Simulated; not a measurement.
Reactions of CH9NO2Si2 (`CO[SiH2]N[SiH2]O`).

Gas-phase electronic energies from the program, PBE0-D4/def2-TZVP geometries. CBS: MP2 limit from def2 TZ/QZ plus the TZ coupled-cluster correction, frozen cores. This one scheme is used for every species. For Ge outer-core shells are correlated without core-valence functions, which leaves a few kJ/mol of doubt a bond. Scalar relativity is left out up to krypton. Each species was taken in one conformer, which may not be the lowest.

(1) Order these by ΔE at CCSD(T)/CBS, lowest first. (An estimate is asked.)
A. `CO[SiH2]N[SiH2]O` + `[SiH3]S` → `O[SiH2]S[SiH3]` + `CO[SiH2]N`
B. `CO[SiH2]N[SiH2]O` + `[NH2][GeH2][OH]` → `O[SiH2][NH][GeH2][OH]` + `CO[SiH2]N`
C. `CO[SiH2]N[SiH2]O` + CH₄ → `C[SiH2]N[SiH2]O` + CH₃OH

Largest T1 diagnostic: 0.012, for `O[SiH2][NH][GeH2][OH]`.

Results:

(1) B (-3.3 kcal/mol), A (-0.4 kcal/mol), C (+26.6 kcal/mol).

Wall times of runs on species here: PBE0-D4/def2-TZVP vibrational analysis (4 runs), 1.7 to 89 s each. They ran on 2 threads of Arm Neoverse V1 (where recorded). Some shared hosts; development build.
